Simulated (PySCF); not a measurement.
Ligands exchanged one at a time, In Br-C2H5. All species are isolated molecules in the gas phase. One relaxed conformer stands for each flexible species; it need not be the lowest. Strings in code marks are SMILES.

All values below come from PBE-D3(BJ)/def2-TZVP // r2SCAN-D4/def2-SVP in PySCF. Excitations are Tamm–Dancoff values on a coarser integration grid. The basis has no diffuse functions, so Rydberg states are missing or too high.

| species | S1 oscillator strength | LUMO (eV) | T1 excitation (TDA) (eV) | HOMO–LUMO gap (eV) | S1–T1 gap (TDA) (eV) |
|---|---|---|---|---|---|
| 0 of 3 Br replaced by C2H5 | 0.000 | -3.96 | (withheld) | 3.48 | 0.28 |
| 1 of 3 Br replaced by C2H5 (`C[CH2][In]([Br])[Br]` (C–C–In–Br torsion 175°)) | 0.018 | -2.73 | (withheld) | 4.02 | 0.52 |
| 2 of 3 Br replaced by C2H5 (`C[CH2][In]([Br])[CH2]C` (C–C–In–Br torsion 180°, Br–In–C–C torsion -4°)) | 0.000 | -1.99 | 3.82 | (withheld) | 0.14 |

**Question.** Some entries are withheld; supply them.

**Answer.** 
- 0 of 3 Br replaced by C2H5, T1 excitation (TDA) (eV): 3.35
- 1 of 3 Br replaced by C2H5 (`C[CH2][In]([Br])[Br]` (C–C–In–Br torsion 175°)), T1 excitation (TDA) (eV): 3.75
- 2 of 3 Br replaced by C2H5 (`C[CH2][In]([Br])[CH2]C` (C–C–In–Br torsion 180°, Br–In–C–C torsion -4°)), HOMO–LUMO gap (eV): 3.91
